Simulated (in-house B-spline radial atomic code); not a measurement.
A calculation on the berkelium ion Bk⁶⁺: its settings, and results tabulated from the run. Level of theory: scalar-relativistic (X2C) LDA VWN5, spin-polarised, spherical fractional occupations, Fermi nucleus of rms radius 5.81532 fm; calculated with an all-electron radial atomic-structure program (B-spline basis).

Command:
```bash
python run_scf.py task.json out
```
Settings (nuclear radius in fm, mass in u):
```
Z                97
configuration    [Rn] 5f5
hamiltonian      x2c
method           lda,vwn
spin_polarised   True
nucleus          fermi
rms_radius       5.81532
atomic_mass      247.07031
speed_of_light   137.035999084
```

Output (hartree, bohr):
```
 radial grid: 68 intervals, B-splines of order 8, outer radius 28.6567 bohr

 iter        energy (Eh)    residual
    1      -32042.292249    1.77e+00
    2      -32055.685803    6.32e-01
    3      -32062.379645    1.60e-01
    4      -32062.759004    5.02e-02
    5      -32062.791053    1.78e-02
    6      -32062.797141    3.42e-03
    7      -32062.797300    1.21e-03
    8      -32062.797343    5.54e-05
    9      -32062.797343    2.90e-06
   10      -32062.797343    1.47e-07

 total energy                    -32062.79734
 kinetic                           40476.5690
 electron-nucleus                 -83659.6689
 Hartree                           11636.6810
 exchange-correlation               -516.3784

 orbital      occ     eigenvalue          <r>       <r^2>       <1/r>       r_max
 1s up      1.000     -4828.6374    0.0116346 0.000197836     158.889    0.006261
 1s down    1.000     -4828.6375    0.0116346 0.000197836     158.889    0.006261
 2s up      1.000      -923.7631    0.0517938  0.00325585      38.366     0.04424
 2s down    1.000      -923.7614    0.0517936  0.00325582     38.3661     0.04424
 2p up      3.000      -761.1590     0.049068  0.00297276     26.6382     0.03761
 2p down    3.000      -761.1575    0.0490677  0.00297272     26.6383     0.03761
 3s up      1.000      -239.6088     0.135848   0.0212929     13.3922      0.1265
 3s down    1.000      -239.5811     0.135843   0.0212914     13.3931      0.1265
 3p up      3.000      -194.8125     0.140617   0.0230727     10.3439      0.1297
 3p down    3.000      -194.7839     0.140611    0.023071     10.3445      0.1297
 3d up      5.000      -155.7573     0.129399   0.0195734      9.2554      0.1066
 3d down    5.000      -155.7338     0.129391   0.0195709     9.25601      0.1066
 4s up      1.000       -65.2171     0.293914   0.0977073     5.61597      0.2811
 4s down    1.000       -65.1969     0.293924   0.0977099     5.61521      0.2811
 4p up      3.000       -50.5027     0.317262    0.114479     4.55741      0.3013
 4p down    3.000       -50.4838     0.317243    0.114457     4.55727      0.3013
 4d up      5.000       -35.8316     0.330034    0.125352      4.0309      0.3053
 4d down    5.000       -35.8109     0.329965    0.125282     4.03121      0.3053
 5s up      1.000       -17.2695      0.60103     0.40399      2.4951      0.5753
 5s down    1.000       -17.1811     0.599936    0.402562     2.50184      0.5746
 5p up      3.000       -12.5371     0.674234    0.510169     2.05797      0.6382
 5p down    3.000       -12.4295      0.67289    0.508265      2.0638      0.6371
 4f up      7.000       -21.1791     0.321693    0.120501     3.67595      0.2618
 4f down    7.000       -21.1501     0.321569     0.12037     3.67654      0.2618
 5d up      5.000        -7.5916      0.78007    0.689424     1.71053      0.7162
 5d down    5.000        -7.4688     0.778961    0.687942      1.7147      0.7145
 6s up      1.000        -4.8259      1.25653     1.75519     1.09376       1.181
 6s down    1.000        -4.7234      1.26508     1.77949     1.08382       1.184
 6p up      3.000        -3.5326      1.48141     2.44254    0.886073       1.376
 6p down    3.000        -3.4561      1.49661     2.49266    0.874333       1.385
 5f up      5.000        -3.0946       1.0371     1.25545     1.25003      0.8645
```

Cost of the run: 0.58 s on 1 thread of Arm Neoverse N1, with other jobs on the host.

One-electron X2C: radii and densities carry no picture-change correction, so inner-shell <1/r> comes out high (for 1s by about 2 % at Z = 33, 5 % at 54, 10 % at 75, 30 % at 118) and <r> low.
